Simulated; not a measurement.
Ru2+, 42 electrons, occupied as [Kr] 4d6.

Method: scalar-relativistic Kohn-Sham, TASK exchange with Perdew-Wang LDA correlation, spin-polarised, spherical densities, finite nucleus; open shells are filled with parallel spins first (spin-orbit coupling, left out, can overturn this in heavy ions); meta-GGA in the generalised Kohn-Sham scheme; Fermi nuclear charge, rms radius 4.4809 fm; computed with a radial shooting solver on a logarithmic mesh with Libxc functionals.

Energy parts (hartree):
total: -4529.45558
kinetic: 4682.98519
electron-nucleus: -10897.26909
Hartree: 1817.15686
exchange-correlation: -132.32853

Orbitals (lengths in bohr, moments of r in powers of bohr):
| orbital | occ. | eigenvalue (hartree) | <r^2> | <1/r> |
|---|---|---|---|---|
| 1s up | 1 | -808.6604 | 0.001513 | 45.84 |
| 1s down | 1 | -808.6615 | 0.001513 | 45.84 |
| 2s up | 1 | -117.5415 | 0.02508 | 10.37 |
| 2s down | 1 | -117.5082 | 0.02508 | 10.37 |
| 2p up | 3 | -105.3031 | 0.01974 | 10.05 |
| 2p down | 3 | -105.2785 | 0.01974 | 10.05 |
| 3s up | 1 | -21.53117 | 0.1859 | 3.603 |
| 3s down | 1 | -21.51757 | 0.1859 | 3.602 |
| 3p up | 3 | -17.48308 | 0.1890 | 3.429 |
| 3p down | 3 | -17.46663 | 0.1889 | 3.428 |
| 3d up | 5 | -10.95026 | 0.1768 | 3.196 |
| 3d down | 5 | -10.92081 | 0.1766 | 3.196 |
| 4s up | 1 | -3.70518 | 1.197 | 1.334 |
| 4s down | 1 | -3.57613 | 1.186 | 1.343 |
| 4p up | 3 | -2.57077 | 1.466 | 1.192 |
| 4p down | 3 | -2.42660 | 1.443 | 1.204 |
| 4d up | 5 | -0.94257 | 2.601 | 0.8912 |
| 4d down | 1 | -0.76992 | 2.713 | 0.8932 |

The highest occupied level is 4d down at -20.950 eV. For comparison, the ionisation energy in NIST's Atomic Spectra Database is 28.470 eV (semi-empirical). In exact Kohn-Sham theory the highest level is minus the ionisation energy, but local and semilocal functionals leave it too shallow, through self-interaction and a potential that decays too fast; potentials with the right tail come closer. The density falls to 0.001 e/bohr^3 at r = 3.39 bohr. Summed over all electrons, <r^2> = 30.27 bohr^2, which gives a Langevin (diamagnetic) susceptibility term of -24 x 10^-6 cm^3/mol. Spin moment in Bohr magnetons: 4.

Empty levels of this run are not shown, since the potential may be unsettled where no density lies.

The calculation behind this took 0.29 s of wall time on one thread (processor not recorded).
